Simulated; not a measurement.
The numbers below are computed, except where a source is named.
Correlation energies from several functionals, in hartree. Species: Cn [Rn] 5f14 6d10 7s2; B+ [He] 2s2. Code: a radial shooting solver on a logarithmic mesh with Libxc functionals. Model: non-relativistic Kohn-Sham, LDA (Slater exchange, Perdew-Wang correlation), spin-polarised, spherical densities, point nucleus. Every spin shell is full or empty, so the densities are truly spherical. Functionals are evaluated on that one density, not self-consistently.

| functional | Cn | B+ |
|---|---|---|
| PW92 | -12.205 | -0.25161 |
| PZ | -12.223 | -0.25141 |
| Wigner | -6.0873 | -0.19345 |
| LYP | -6.2583 | -0.10694 |
| OP (B88) | -6.1751 | -0.11231 |
| TPSS | -7.4146 | -0.093280 |
| revTPSS | -7.4666 | -0.098592 |
| r2SCAN | -7.4781 | -0.091330 |
| B95 | -9.2866 | -0.10576 |

Timing: of two timed runs behind this, the shorter took 0.12 s of wall time and the longer 0.5 s, on one thread (processor not recorded).
